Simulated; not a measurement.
Reactions of CH6FInSi (`FC[SiH2][InH2]`).

Calculated with an electronic-structure code (gas phase, PBE0-D4/def2-TZVP geometries, no zero-point term in ΔE). CBS: MP2 limit from def2 TZ/QZ plus the TZ coupled-cluster correction, frozen cores. This one scheme is used for every species, atoms too. For atomizations the MP2-based limit and the directly extrapolated one differ by several kJ/mol either way, and by 10 to 25 for some Ge, Se and Sn compounds, so smaller differences from it don't rank the levels. No spin–orbit coupling; open shells (•) take unrestricted orbitals. Spin–orbit coupling would lower the free atoms: a little for C, F, Si; strongly for In. Elements past krypton have def2 core potentials. Bonds to Ga, I, In are less sure, by a few kJ/mol each and by 10 to 20 or more in all where they break to atoms, as the def2 sets lack core-valence functions. Scalar relativity is left out up to krypton. One conformer a species, not always the lowest.

Task: Order these by ΔE at CCSD(T)/CBS, lowest first. (An estimate is asked.)
A. `FC[SiH2][InH2]` + H₂ → `[SiH3][InH2]` + fluoromethane
B. `FC[SiH2][InH2]` + `CC1(F)C=N1` → `C[SiH2]CF` + `F[C]1([InH2])C=N1`
C. `FC[SiH2][InH2]` + `[SiH3][SiH2][GaH2]` → `[SiH3][SiH2][InH2]` + `FC[SiH2][GaH2]`
D. `FC[SiH2][InH2]` + `[SiH3]CCI` → `[SiH3][CH2][InH2]` + `FC[SiH2]CI`
E. `FC[SiH2][InH2]` → C• + F• + 6 H• + In• + Si•
F. `FC[SiH2][InH2]` → `[CH]F` + `[SiH3][InH2]`
G. `FC[SiH2][InH2]` + `CC=N` → `C/C=[N]\[InH2]` + `FC[SiH3]`
H. `FC[SiH2][InH2]` + `NC1CO1` → `N[SiH2][InH2]` + `FCC1CO1`

Result: H (-69.6 kJ/mol), A (-34.5 kJ/mol), D (-6.9 kJ/mol), C (+1.8 kJ/mol), G (+25.0 kJ/mol), B (+35.9 kJ/mol), F (+384.1 kJ/mol), E (+2925.4 kJ/mol).

Largest T1 diagnostic: 0.018, for `[CH]F`.

Wall times of runs on species here (2 to 11 atoms): PBE0-D4/def2-TZVP relaxation (20 runs), 0.15 to 96 s each on 2 to 4 threads, plus one NVIDIA H100 GPU for one of the runs; PBE0-D4/def2-TZVP vibrational analysis (19 runs), 0.15 s to 4.1 min each on 2 to 4 threads. They ran on various AMD EPYC, Arm Neoverse and Intel Xeon processors (where recorded). Some hosts and some GPUs were shared, so the times are rough. The program was a development build.
